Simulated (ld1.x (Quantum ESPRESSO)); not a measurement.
Ba (Z = 56): ultrasoft pseudisation with PBE, scalar-relativistic reference atom.

- Element: barium (Ba)
- Generator: ld1.x (Quantum ESPRESSO) 7.5
- Type: ultrasoft
- Functional: PBE
- Relativity: scalar-relativistic
- Frozen core: [Xe]
- Valence charge: 2
- Reference configuration: 5d0.5 6s1.5 6p0
- Partial waves: 6s (bound): rcut 2.90, rcutus 3.55 bohr; 6s channel at 0.15 Ry: rcut 2.90, rcutus 3.55 bohr; 6p (bound, empty): rcut 3.45, rcutus 4.40 bohr; 6p channel at 1.4 Ry: rcut 3.45, rcutus 4.40 bohr; 5d (bound): rcut 4.25, rcutus 4.65 bohr; 5d channel at 3.2 Ry: rcut 4.25, rcutus 4.65 bohr
- Local potential: all-electron potential smoothed inside 3.35 bohr (lloc = -1)
- Core correction: a·sin(br)/r model core inside 3.60 bohr
- Augmentation charge: built from norm-conserving waves at rcut, not smoothed further

All-electron outer shells of the reference configuration (PBE, scalar-relativistic, ld1.x):

```csv
shell,level (eV),outermost node (bohr),outermost maximum (bohr)
5s,-32.99,0.80,1.47
5p,-18.11,0.86,1.67
6s,-2.99,1.97,4.21
5d,-1.65,1.00,2.52
6p,-1.11,2.38,5.54
```

Task: Does this generation succeed?

Result: No. ld1.x (Quantum ESPRESSO) 7.5 stopped with "run_pseudo: Errors in PS-KS equation": the pseudo-atom solver did not find the valence states with the expected number of nodes, which is the usual sign of a ghost state. Before that it printed "Warning: n=1, l=0 expected 0 nodes, found 1".

The run behind this lasted 0.51 s of wall time on one thread (processor not recorded).
